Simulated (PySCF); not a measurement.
**How methods differ on the ionisation energy of Ds⁸⁸⁺**

Ds⁸⁸⁺ [Ar] 3d4 (5D) → Ds⁸⁹⁺ [Ar] 3d3 (4F), as a difference of total energies. Computed with PySCF 2.14 in an even-tempered Gaussian basis (16 s from 36 bohr⁻², ratio 2.5; 10 p from 46 bohr⁻², ratio 2.5; 7 d from 46 bohr⁻², ratio 2.5; 4 f from 170 bohr⁻², ratio 2.7; 3 g from 250 bohr⁻², ratio 2.7), with no relativity, point nucleus. Correlated levels: outer shells: [Ne] frozen; virtual orbitals above 40 to 60 times the deepest correlated orbital energy dropped. The calculations carry no spin-orbit coupling.

```csv
method,ionisation energy (eV)
UHF,13054.9
LDA,13050.9
PBE,13049.8
PBE0,13051.6
r2SCAN,13050.1
PW91,13050.6
M06,13054.0
MP2 (outer shells),13054.0
SCS-MP2 (outer shells),13053.3
```

Spin-orbit coupling is strong in these open shells (close to jj coupling). The scalar numbers leave it out and a first-order estimate fails, so it can dominate the gap to the real levels.

All relativistic terms are absent from these numbers, so their closeness to the reference says little about the methods.

For comparison: 13500 ± 300 eV (theoretical estimate listed by NIST; NIST Atomic Spectra Database, ionization energies).
